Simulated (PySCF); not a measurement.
Someone meant to run PBE0/def2-SV(P) in PySCF on CH2I, charge +1, singlet, geometry from GFN2-xTB (a state made from the parent by changing its charge) (core potentials on I).

Input for PySCF:
```python
from pyscf import gto, scf, dft

mol = gto.M(
    atom='''
C 
I  1 1.977832
H  1 1.092320 2 120.191530
H  1 1.092320 3 119.616941 2 180.000000
''',
    basis='6-31g*',
    charge=1,
    verbose=4,
)

mf = dft.RKS(mol)
mf.xc = 'pbe0'
mf.kernel()
```

Output, abridged:

```
Traceback (most recent call last):
  File "site-packages/pyscf/gto/basis/__init__.py", line 718, in load
  File "site-packages/pyscf/gto/basis/parse_nwchem.py", line 102, in load
pyscf.lib.exceptions.BasisNotFoundError: Basis set not found for I

During handling of the above exception, another exception occurred:

Traceback (most recent call last):
  File "site-packages/pyscf/gto/basis/__init__.py", line 737, in load
  File "site-packages/basis_set_exchange/api.py", line 246, in get_basis
KeyError: 'Element i (Z=53) not found in basis 6-31g* version 1'

During handling of the above exception, another exception occurred:

Traceback (most recent call last):
  File "input.py", line 3, in <module>
  File "site-packages/pyscf/gto/mole.py", line 119, in M
  File "site-packages/pyscf/gto/mole.py", line 2563, in build
  File "site-packages/pyscf/gto/mole.py", line 458, in format_basis
  File "site-packages/pyscf/gto/mole.py", line 493, in converter
  File "site-packages/pyscf/gto/mole.py", line 486, in load
  File "site-packages/pyscf/gto/basis/__init__.py", line 740, in load
pyscf.lib.exceptions.BasisNotFoundError: Basis set not found for I in 6-31g*
```

### Question
Diagnose this run.

### Answer
6-31G* has no functions for one of the elements. The program stops before any SCF cycle: `pyscf.lib.exceptions.BasisNotFoundError: Basis set not found for I in 6-31g*`. Mend: use a set that covers all elements, such as def2-SV(P).
```diff
 ''',
-    basis='6-31g*',
+    basis='def2-sv(p)',
+    ecp={'I': 'def2-sv(p)'},
     charge=1,
```
The mended run converges to -336.55386 Eh.
